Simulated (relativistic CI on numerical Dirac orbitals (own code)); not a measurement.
Radial Dirac CI calculation of Pa.

Command:

```sh
python run_levels.py task.json out
```

Input:

```
atom Pa  Z=91  charge=0  electrons=91
nucleus A=231  rms_radius_fm=5.6995
hamiltonian dirac-coulomb  breit=on  qed=on  c_scale=2
orbitals kli  potential=per-configuration
slater_scale 1
correlation none
mixing on
grid step=0.0125 r_max=323.6
scf mixing=0.4 start=green max_iterations=150 tolerance=2e-08 node_fill=0.2
configurations
  [Rn] 5f2 6d 7s2
end
```

Output:

```
SCF 1: [Rn] 5f2 6d 7s2
 iter      energy (Ha)   residual   last orbital (Ha)
    1    -25471.282125   8.77e-01     -0.14819
    2    -25474.056176   4.42e-01     -0.17437
    3    -25474.415878   1.82e-01     -0.20500
    4    -25474.442061   1.17e-01     -0.21486
    5    -25474.443410   3.79e-03     -0.23583
    6    -25474.443830   2.90e-03     -0.23659
    7    -25474.444978   3.92e-04     -0.23819
    8    -25474.444922   3.95e-04     -0.23815
    9    -25474.444906   3.49e-05     -0.23814
   10    -25474.444915   8.61e-06     -0.23815
   11    -25474.444914   2.09e-07     -0.23815
   12    -25474.444914   4.73e-07     -0.23815
   13    -25474.444914   4.60e-08     -0.23815
   14    -25474.444914   1.99e-08     -0.23815
orbital energies (Ha): 6s -1.4262  6p1/2 -0.9203  6p3/2 -0.8662  7s -0.2381  5f5/2 -0.3194  5f7/2 -0.3118  6d3/2 -0.2253  6d5/2 -0.2209
configuration averages (Ha): Dirac-Coulomb, Breit, QED
  5f2 6d                      -25474.444914    8.087095   12.933649
levels: no., configuration, term, J, E (cm-1), weight
   1 5f2 6d                 4K   11/2             0.0  0.83
   2 5f2 6d                 2H   9/2            376.5  0.93
   3 5f2 6d                 2H   11/2          1207.0  0.75
   4 5f2 6d                 4K   13/2          1243.7  0.96
   5 5f2 6d                 4I   9/2           1770.3  0.94
   6 5f2 6d                 4G   5/2           2060.7  0.94
   7 5f2 6d                 4K   15/2          2502.2  1.00
   8 5f2 6d                 4I   11/2          2568.0  0.93
   9 5f2 6d                 4G   7/2           2741.6  0.97
  10 5f2 6d                 2I   11/2          3481.9  0.69
  11 5f2 6d                 4G   9/2           3598.6  0.97
  12 5f2 6d                 4I   13/2          3615.4  0.93
  13 5f2 6d                 4H   7/2           3729.4  0.98
  14 5f2 6d                 4K   17/2          3803.5  1.00
lowest total energy -25453.493085 Ha
end: converged
```

Against the reference input this run has: node fill of the KLI weights 0.2, speed of light × 2. The reference run ends at -27212.828064 Ha with Breit and QED terms. With a changed speed of light or nuclear radius the levels are not those of the real ion, and the QED model is not rescaled.

With so few configurations and no correlation, terms lie too far apart (by 10 to 50 % or more near neutrality), their order can be wrong, and levels of other configurations are missing. Terms and fine structure of an open d or f shell near neutrality can be off by tens of per cent either way.
